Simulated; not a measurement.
Consider the cleavage of the Si–P bond: `N[SiH](F)P` + `CBO` → `CBO[SiH](N)F` + PH₃.

Calculated with an electronic-structure code (gas phase, PBE0-D4/def2-TZVP geometries, no zero-point term in ΔE). CCSD(T)/CBS is the MP2 limit (def2-TZVPP, def2-QZVPP) plus CCSD(T) − MP2 in def2-TZVPP, frozen cores. This one scheme is used for every species. DFT in def2-TZVPP. Each species was taken in one conformer, which may not be the lowest.

```tsv
level	ΔE (eV)
PBE-D4	-0.69
B2PLYP	-0.95
HF/def2-TZVPP	-1.19
SCS-MP2/def2-TZVPP	-1.00
```

Problem. What does CCSD(T)/CBS give? (Best estimate.)

Solution. The program gave: -0.92 eV. The listed levels differ from it by 0.23, -0.03, -0.27, -0.08 eV.

Largest T1 diagnostic among the species: 0.013.

From PBE to PBE0 (25 % exact exchange), in def2-TZVPP and without D4, ΔE moves by −0.08 eV. In def2-TZVPP, CCSD(T) changes the Hartree–Fock value by +0.24 eV (the triples alone add +0.04 eV) and MP2 changes it by +0.25 eV.

CCSD(T)/CBS has its own doubt, a few kJ/mol and more with outer-core shells, so smaller differences from it don't rank the levels.

Wall times of runs on species here: PBE0-D4/def2-TZVP vibrational analysis (3 runs), 8.5 s to 3.6 min each. They ran on 2 threads of Arm Neoverse N1 (where recorded). Some shared hosts; development build.
